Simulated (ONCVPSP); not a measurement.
Building the ONCV potential for lithium (Li) (PBE, scalar-relativistic).

Li, optimised norm-conserving Vanderbilt (ONCV), made with ONCVPSP 4.0.1 (PBE, scalar-relativistic). Core none, reference 1s2 2s1. Waves: 1s+2s: rc 1.10 bohr, ncon 3, nbas 7, qcut 13.5 1/bohr, 2 projectors; p scattering state at 0.46 Ha: rc 0.90 bohr, ncon 4, nbas 8, qcut 10.4 1/bohr, 2 projectors, debl 0.8 Ha; d scattering state at 0.33 Ha: rc 1.05 bohr, ncon 4, nbas 8, qcut 10 1/bohr, 2 projectors, debl 0.4 Ha. Local part: polynomial inside 0.55 bohr (lpopt 5, dvloc0 3 Ha). Core correction: none.

All-electron outer shells of the reference configuration (PBE, scalar-relativistic, ld1.x):

```tsv
shell	level (eV)	outermost node (bohr)	outermost maximum (bohr)
1s	-51.85	–	0.36
2s	-2.87	0.83	3.12
```

(1) Estimate the cutoffs (Ha) at which the residual kinetic energy of the hardest occupied pseudo-wave falls to 1 and 0.1 mHa per electron.

(2) What does a ghost test show?

(3) Which valence shell sets the plane-wave cutoff?

(4) Tests: 1s2 2s0; 1s2 2s0.5; 1s2 2s0 2p1; 1s1 2s1. Which has the largest error in its energy relative to the reference configuration, and how large is it?

Results:

(1) 51 Ha and 61 Ha.

(2) No bound ghost flagged; GHOST(+) flags only above 600 eV.

(3) 1s: 51 Ha for 1 mHa per electron, against 34 Ha for 2s.

(4) 1s1 2s1, with +601 meV (all-electron minus pseudo) on +68.41 eV.

The ONCVPSP run behind this took 6.3 s on one thread (processor not recorded).
